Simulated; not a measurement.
Compare A (`Oc1cccnc1`) with its isomer B (`Oc1ccncc1`).

Computed with an electronic-structure code on PBE0-D4/def2-TZVP structures; ΔE is electronic, products minus reactants. CBS: MP2 limit from def2 TZ/QZ plus the TZ coupled-cluster correction, frozen cores. DFT in def2-TZVPP. Each species was taken in one conformer, which may not be the lowest.

(1) Which is lower in electronic energy at CCSD(T)/CBS, and by how much? (An estimate is asked.)

(2) Give E(B) − E(A) in kcal/mol with PBE0-D4, r2SCAN-D4, CCSD(T)/def2-TZVPP, CCSD(T)/def2-SVP, MP2/def2-TZVPP, CCSD/def2-TZVPP, LDA (SPW92). (Best estimate.)

(3) Does the order hold for the free energy at 298.15 K (harmonic terms from PBE0-D4)? (Best estimate.)

Largest T1 diagnostic: 0.013.

Answers

(1) The calculation gave: B, by 2.5 kcal/mol.

(2) Computed: PBE0-D4 -2.5, r2SCAN-D4 -2.5, CCSD(T)/def2-TZVPP -2.6, CCSD(T)/def2-SVP -2.2, MP2/def2-TZVPP -1.7, CCSD/def2-TZVPP -2.7, LDA (SPW92) -2.1. None reverses the order clearly.

(3) Computed: Yes: G(B) − G(A) = -2.4 kcal/mol, for one conformer each.

From BLYP to BHLYP (50 % exact exchange), in def2-TZVPP and without D4, E(B) − E(A) moves by −0.9 kcal/mol. In def2-TZVPP, CCSD(T) changes the Hartree–Fock value by +1.7 kcal/mol (the triples alone add +0.2 kcal/mol) and MP2 changes it by +2.5 kcal/mol.

Wall times of runs on species here (12 atoms): PBE0-D4/def2-TZVPP single point (2 runs), 4.1 to 6.6 s each; CCSD(T)/def2-SVP single point (2 runs), 9 to 17 s each; PBE0-D4/def2-TZVP relaxation (2 runs), 34 to 59 s each; CCSD(T)/def2-TZVPP single point (2 runs), 5.4 to 6 min each. They ran on 4 threads of Intel Xeon. The hosts were shared with other jobs. The program was a development build.
